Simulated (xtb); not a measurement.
HO3S, charge -1, singlet, at a GFN2-xTB geometry (a state made from the parent by changing its charge); GFN1-xTB (xtb).

The xtb input:
```
$ xtb mol.xyz --gfn 1 --chrg -1 --acc 1000 --json

# file mol.xyz
5

O     -0.30337657     1.37094129     0.14916757
S     -0.22682072    -0.02602722    -0.35122204
O     -0.98528832    -0.96344190     0.49967529
O      1.51716200    -0.40113072    -0.00777511
H      1.80115449     0.36548603     0.49101065
```

Q: Predict the main parts of the log of this xtb run.

A: 
```
   ID    Z sym.   atoms
    1    8 O      1, 3, 4
    2   16 S      2
    3    1 H      5

           -------------------------------------------------
          |                Calculation Setup                |
           -------------------------------------------------

           -------------------------------------------------
          |                 G F N 1 - x T B                 |
           -------------------------------------------------

          ...................................................
          :                      SETUP                      :
          :.................................................:
          :  # basis functions                  24          :
          :  # atomic orbitals                  23          :
          :  # shells                           11          :
          :  # electrons                        26          :
          :  # halogen bonds                     0          :
          :  max. iterations                   250          :
          :  Hamiltonian                  GFN1-xTB          :
          :  restarted?                      false          :
          :  GBSA solvation                  false          :
          :  PC potential                    false          :
          :  electronic temp.          300.0000000     K    :
          :  accuracy                 1000.0000000          :
          :  -> integral cutoff          0.2000000E+02      :
          :  -> integral neglect         0.1000000E-04      :
          :  -> SCF convergence          0.1000000E-02 Eh   :
          :  -> wf. convergence          0.2000000E-01 e    :
          :  Broyden damping             0.4000000          :
          :  net charge                         -1          :
          :  unpaired electrons                  0          :
          ...................................................

 iter      E             dE          RMSdq      gap      omega  full diag
   1    -18.5677084 -0.185677E+02  0.791E+00    6.22       0.0  T
   2    -18.5623909  0.531743E-02  0.403E+00    5.51       1.0  T
   3    -18.4556456  0.106745E+00  0.421E+00    6.68       1.0  T
   4    -18.5923313 -0.136686E+00  0.273E-01    5.95       1.0  T
   5    -18.5932181 -0.886798E-03  0.584E-02    5.88       1.0  T
   6    -18.5932148  0.328639E-05  0.435E-02    5.90       1.0  T

   *** convergence criteria satisfied after 6 iterations ***

         :::::::::::::::::::::::::::::::::::::::::::::::::::::
         ::                     SUMMARY                     ::
         :::::::::::::::::::::::::::::::::::::::::::::::::::::
         :: total energy             -18.534989344275 Eh    ::
         :: gradient norm              0.032495083666 Eh/a0 ::
         :: HOMO-LUMO gap              5.900528817187 eV    ::
         ::.................................................::
         :: SCC energy               -18.593214811364 Eh    ::
         :: -> electrostatic           0.262889215464 Eh    ::
         :: repulsion energy           0.059364304890 Eh    ::
         :: dispersion energy         -0.001138837801 Eh    ::
         :: halogen bond corr.         0.000000000000 Eh    ::
         :: add. restraining           0.000000000000 Eh    ::
         :: total charge              -1.000000000000 e     ::
         :::::::::::::::::::::::::::::::::::::::::::::::::::::

           -------------------------------------------------
          |                Property Printout                |
           -------------------------------------------------

    * Orbital Energies and Occupations

         #    Occupation            Energy/Eh            Energy/eV
      -------------------------------------------------------------
         1        2.0000           -0.7349055             -19.9978
         2        2.0000           -0.5407205             -14.7138
         3        2.0000           -0.5351789             -14.5630
         4        2.0000           -0.4794588             -13.0467
         5        2.0000           -0.3888829             -10.5820
         6        2.0000           -0.3627662              -9.8714
         7        2.0000           -0.3519399              -9.5768
         8        2.0000           -0.3342081              -9.0943
         9        2.0000           -0.2866561              -7.8003
        10        2.0000           -0.2698255              -7.3423
        11        2.0000           -0.2680342              -7.2936
        12        2.0000           -0.2573942              -7.0041
        13        2.0000           -0.2158564              -5.8738 (HOMO)
        14                          0.0009841               0.0268 (LUMO)
        15                          0.0613351               1.6690
        16                          0.0969735               2.6388
        17                          0.1304460               3.5496
        18                          0.2238110               6.0902
        19                          0.2456219               6.6837
        20                          0.2750984               7.4858
        21                          0.6107475              16.6193
        22                          0.7563222              20.5806
        23                          1.2172948              33.1243
      -------------------------------------------------------------
                  HL-Gap            0.2168404 Eh            5.9005 eV
             Fermi-level           -0.1074362 Eh           -2.9235 eV

  Mulliken/CM5 charges         n(s)   n(p)   n(d)
     1O    -0.57775 -0.62133   1.749  4.828  0.000
     2S     0.47122  0.55850   1.836  2.917  0.775
     3O    -0.55259 -0.59273   1.745  4.808  0.000
     4O    -0.64267 -0.82763   1.747  4.895  0.000
     5H     0.30178  0.48319   0.698  0.000  0.000

Wiberg/Mayer (AO) data.
largest (>0.10) Wiberg bond orders for each atom

 ---------------------------------------------------------------------------
     #   Z sym  total        # sym  WBO       # sym  WBO       # sym  WBO
 ---------------------------------------------------------------------------
     1   8 O    1.924 --     2 S    1.706     3 O    0.123
     2  16 S    4.303 --     3 O    1.754     1 O    1.706     4 O    0.835
     3   8 O    1.957 --     2 S    1.754     1 O    0.123
     4   8 O    1.889 --     5 H    0.904     2 S    0.835
     5   1 H    0.936 --     4 O    0.904
 ---------------------------------------------------------------------------

Topologies differ in total number of bonds
Writing topology from bond orders to xtbtopo.mol

 dipole moment from electron density (au)
     X       Y       Z
   0.4968   0.3889  -0.6027  total (Debye):    2.218

           -------------------------------------------------
          | TOTAL ENERGY              -18.534989344275 Eh   |
          | GRADIENT NORM               0.032495083666 Eh/α |
          | HOMO-LUMO GAP               5.900528817187 eV   |
           -------------------------------------------------

normal termination of xtb
```
